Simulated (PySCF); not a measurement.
**NbSe(SMe)3: computed shieldings and shifts**

NbSe(SMe)3, C3H9NbS3Se, point group C1.

Geometry (Å), atoms numbered from 1 in this order:
```xyz
17

Nb    0.0748   -0.0489   -0.3655
Se    0.1437   -0.0977    1.9079
S     2.1715   -0.5471   -1.2719
C     2.9857   -1.7187   -0.1329
H     3.1357   -1.2460    0.8460
H     3.9558   -1.9807   -0.5768
H     2.3809   -2.6270   -0.0187
S    -0.6540    2.0512   -1.0765
C    -0.1452    3.3096    0.1413
H    -0.6296    3.1104    1.1059
H    -0.4681    4.2849   -0.2477
H     0.9447    3.3080    0.2652
S    -1.4707   -1.6174   -1.1434
C    -2.8965   -1.5490   -0.0053
H    -2.5875   -1.8474    1.0051
H    -3.6505   -2.2485   -0.3908
H    -3.3193   -0.5364    0.0184
```

GIAO calculations in PySCF 2.14.0 with density-fitted response routines on the PBE0-D3(BJ)/def2-SVP structure: isolated species, scalar relativity only through the core potential, equivalent atoms averaged; basis pcSseg-1 (def2-TZVP on Nb).

Question: Give the isotropic shieldings (ppm) with KT2, PBE0.

Answer: 
```
                           atoms                       environment    KT2   PBE0
                             Se2             selenium bonded to Nb   -871  -1266
                       S3/S8/S13            sulfur bonded to C, Nb    104     86
                       C4/C9/C14           carbon bonded to S, 3 H  147.9  151.3
H5/H6/H7/H10/H11/H12/H15/H16/H17  hydrogen on a carbon bonded to S  27.97  28.08
              HOMO–LUMO gap (eV)                                 –   2.64   4.40
```

Question: And the chemical shifts, against references computed in the same way?

Answer: 
| atoms | nucleus, reference | KT2 | PBE0 |
| --- | --- | --- | --- |
| Se2 | $^{77}$Se, Me2Se | 2593 | 3036 |
| S3/S8/S13 | $^{33}$S, CS2 | 415 | 409 |
| C4/C9/C14 | $^{13}$C, TMS | 35.3 | 33.1 |
| H5/H6/H7/H10/H11/H12/H15/H16/H17 | $^{1}$H, TMS | 3.21 | 3.19 |

Question: Which part of the shielding of Se2 depends on the functional?

Answer: Diamagnetic: KT2 3011, PBE0 3007 ppm; paramagnetic: KT2 -3883, PBE0 -4273 ppm. The diamagnetic part, set mainly by inner electrons, hardly moves; the paramagnetic part goes with low-lying magnetically allowed excitations and carries the spread.

Nb is described by an effective core potential, so it has no shielding of its own here; spin–orbit effects on the atoms bonded to it, which can be large, are absent, and the values of these neighbours are rough. Relativistic effects, spin–orbit coupling among them, are left out; they matter for Se and for the light atoms bonded to it. The averaged S atoms aren't alike in the static structure (σ from 89 to 116 ppm); the average presumes fast exchange among these sites.

Wall times with 17 atoms in the input: PBE0/pcSseg-1 Nb:def2-TZVP NMR shielding, 1.7 min; KT2/pcSseg-1 Nb:def2-TZVP NMR shielding, 2.1 min. They ran on one thread of Arm Neoverse V2. The times give a sense of scale, and aren't a controlled comparison. The hosts were shared with other jobs, which can slow a run.
